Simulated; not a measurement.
Program: an electronic-structure code.

Input:

```yaml
crystal:
  periodic: [false, false, false]
  atoms:
    - { symbol: "N", position_ang: [-0.56958, 2.47733, -0.603734] }
    - { symbol: Si, position_ang: [-0.537017, 0.736013, -0.716539] }
    - { symbol: Se, position_ang: [1.541692, -0.241402, -0.235213] }
    - { symbol: Si, position_ang: [0.746822, -2.066161, 0.931611] }
    - { symbol: H, position_ang: [-0.328549, 2.91264, 0.292485] }
    - { symbol: H, position_ang: [-0.143341, 3.010564, -1.36793] }
    - { symbol: H, position_ang: [-1.520702, 0.157995, 0.264087] }
    - { symbol: H, position_ang: [-0.919667, 0.401495, -2.130341] }
    - { symbol: H, position_ang: [1.962498, -2.850797, 1.343749] }
    - { symbol: H, position_ang: [-0.141066, -2.941144, 0.0845] }
    - { symbol: H, position_ang: [-0.025489, -1.653633, 2.157824] }
basis:
  gaussian: { orbitals: def2-SVP }
hamiltonian:
  xc: revpbe
neb:
  order_check: false
  images: 9
  f_tol: 0.05
  max_iterations: 8
  final_atoms:
    - { symbol: "N", position_ang: [-0.93237306, 2.68118597, -0.59347203] }
    - { symbol: Si, position_ang: [-1.21567275, 0.96408798, -0.77755616] }
    - { symbol: Se, position_ang: [1.60366155, -0.34148527, -0.3895382] }
    - { symbol: Si, position_ang: [0.61443947, -2.10253101, 0.76813803] }
    - { symbol: H, position_ang: [-0.7602377, 3.19355109, 0.27639348] }
    - { symbol: H, position_ang: [-0.85049572, 3.2950805, -1.40873683] }
    - { symbol: H, position_ang: [-1.22815483, 0.67092896, 0.75399652] }
    - { symbol: H, position_ang: [1.55856452, -1.05643149, -1.69230576] }
    - { symbol: H, position_ang: [1.40023, -3.3659092, 0.54425034] }
    - { symbol: H, position_ang: [-0.80840066, -2.30170451, 0.32890043] }
    - { symbol: H, position_ang: [0.68404017, -1.69387302, 2.21042919] }
  initial_path: idpp
  optimiser: cg
```

Command:

```bash
$ dft run input.yaml --threads 2 --pin off --max-ram 3072MiB --backend cpu --events-out ev --progress --plain --runs-dir out
```

Q: What happens when this is run?

A: The input was rejected before any iteration.

```
Error: YAML parse error: error: line 37 column 14: unknown variant `cg`, expected one of quadratic_models, fire, lbfgs
  --> <input>:37:14
   |
35 |     - { symbol: H, position_ang: [0.68404017, -1.69387302, 2.21042919] }
36 |   initial_path: idpp
37 |   optimiser: cg
   |              ^ unknown variant `cg`, expected one of quadratic_models, fire, lbfgs
```

Run time: the revPBE/def2-SVP path search behind this (11 atoms in its input) lasted 0.03 s of wall time on 2 threads of Intel Xeon Platinum 8559C (Emerald Rapids). The host was shared, so the time is rough. The program was a development build.
